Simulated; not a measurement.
`P[SiH2]CCl` + `CO[SiH2][SiH3]` → `CO[SiH2]P` + `[SiH3][SiH2]CCl`  (redistribution)

Gas-phase electronic energies from the program, PBE0-D4/def2-TZVP geometries. CCSD(T)/CBS is the MP2 limit (def2-TZVPP, def2-QZVPP) plus CCSD(T) − MP2 in def2-TZVPP, frozen cores. Functionals use def2-TZVPP. Each species was taken in one conformer, which may not be the lowest.

```tsv
level	ΔE (kcal/mol)
PBE-D4	-1.0
B2PLYP	-0.8
HF/def2-TZVPP	-0.7
SCS-MP2/def2-QZVPP	-0.7
```

Question: What does CCSD(T)/CBS give? (An estimate is asked.)

Answer: Computed: -0.8 kcal/mol. The listed levels differ from it by -0.2, 0.0, 0.1, 0.1 kcal/mol.

Largest T1 diagnostic among the species: 0.012.

CCSD(T)/CBS has its own doubt, a few kJ/mol and more with outer-core shells, so smaller differences from it don't rank the levels.

Wall-clock times of runs on species here: PBE0-D4/def2-TZVP vibrational analysis (2 runs), 2.9 to 3.4 min each. They ran on 2 to 4 threads of Arm Neoverse V1 (where recorded). Some shared hosts; development build.
